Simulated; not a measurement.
Values are calculated unless marked as measured or tabulated.
Md II, configuration [Rn] 5f12.5 7s1 7p0.5 (fractional occupations, a model configuration).

Level of theory: scalar-relativistic Kohn-Sham, SCAN, spin-polarised, spherical densities, finite nucleus; open shells are filled with parallel spins first (spin-orbit coupling, left out, can overturn this in heavy ions); meta-GGA in the generalised Kohn-Sham scheme; Fermi nuclear charge, rms radius 5.89 fm (estimated from 0.836 A^(1/3) + 0.57 fm) (a radial shooting solver on a logarithmic mesh with Libxc functionals).

Energy parts (hartree):
part                       energy
total                 -35613.2818
kinetic                43760.6769
electron-nucleus      -91855.7782
Hartree                13043.7535
exchange-correlation    -561.9340

Orbitals (lengths in bohr, moments of r in powers of bohr):
1s up: occ. 1; eigenvalue (hartree) -5378.973; <1/r> 146.7
1s down: occ. 1; eigenvalue (hartree) -5378.973; <1/r> 146.7
2s up: occ. 1; eigenvalue (hartree) -1045.505; <1/r> 34.69
2s down: occ. 1; eigenvalue (hartree) -1045.504; <1/r> 34.69
2p up: occ. 3; eigenvalue (hartree) -836.2766; <1/r> 27.27
2p down: occ. 3; eigenvalue (hartree) -836.2757; <1/r> 27.27
3s up: occ. 1; eigenvalue (hartree) -272.5013; <1/r> 12.65
3s down: occ. 1; eigenvalue (hartree) -272.4943; <1/r> 12.65
3p up: occ. 3; eigenvalue (hartree) -215.4631; <1/r> 10.61
3p down: occ. 3; eigenvalue (hartree) -215.4548; <1/r> 10.61
3d up: occ. 5; eigenvalue (hartree) -172.8373; <1/r> 9.709
3d down: occ. 5; eigenvalue (hartree) -172.8295; <1/r> 9.709
4s up: occ. 1; eigenvalue (hartree) -73.62561; <1/r> 5.539
4s down: occ. 1; eigenvalue (hartree) -73.61961; <1/r> 5.539
4p up: occ. 3; eigenvalue (hartree) -55.02369; <1/r> 4.746
4p down: occ. 3; eigenvalue (hartree) -55.01855; <1/r> 4.745
4d up: occ. 5; eigenvalue (hartree) -38.70222; <1/r> 4.275
4d down: occ. 5; eigenvalue (hartree) -38.69576; <1/r> 4.275
4f up: occ. 7; eigenvalue (hartree) -22.35400; <1/r> 3.932
4f down: occ. 7; eigenvalue (hartree) -22.34360; <1/r> 3.932
5s up: occ. 1; eigenvalue (hartree) -17.29772; <1/r> 2.560
5s down: occ. 1; eigenvalue (hartree) -17.26656; <1/r> 2.562
5p up: occ. 3; eigenvalue (hartree) -11.34137; <1/r> 2.175
5p down: occ. 3; eigenvalue (hartree) -11.30151; <1/r> 2.177
5d up: occ. 5; eigenvalue (hartree) -5.71318; <1/r> 1.834
5d down: occ. 5; eigenvalue (hartree) -5.67020; <1/r> 1.834
6s up: occ. 1; eigenvalue (hartree) -2.65906; <1/r> 1.077
6s down: occ. 1; eigenvalue (hartree) -2.63532; <1/r> 1.077
6p up: occ. 3; eigenvalue (hartree) -1.32565; <1/r> 0.8165
6p down: occ. 3; eigenvalue (hartree) -1.29662; <1/r> 0.8206
5f up: occ. 7; eigenvalue (hartree) -0.61851; <1/r> 1.267
5f down: occ. 5.5; eigenvalue (hartree) -0.58144; <1/r> 1.263
7s up: occ. 1; eigenvalue (hartree) -0.42758; <1/r> 0.3794
7p up: occ. 0.5; eigenvalue (hartree) -0.23240; <1/r> 0.2705

The highest occupied level is 7p up at -6.324 eV. Spin moment in Bohr magnetons: 3. The electron density at the nucleus is 1.495e+07 e/bohr^3 (large components only). The spin density at the nucleus is 386.5 e/bohr^3 (1s 1.2, 2s -1.6, 3s -8.2, 4s 10.4, 5s -37.5, 6s 2.3, 7s 419.9). Summed over all electrons, <r^2> = 74.35 bohr^2, which gives a Langevin (diamagnetic) susceptibility term of -58.9 x 10^-6 cm^3/mol.

Empty levels of this run are not shown, since the potential may be unsettled where no density lies.

Timing: the run behind this took 0.33 s of wall time on one thread (processor not recorded).
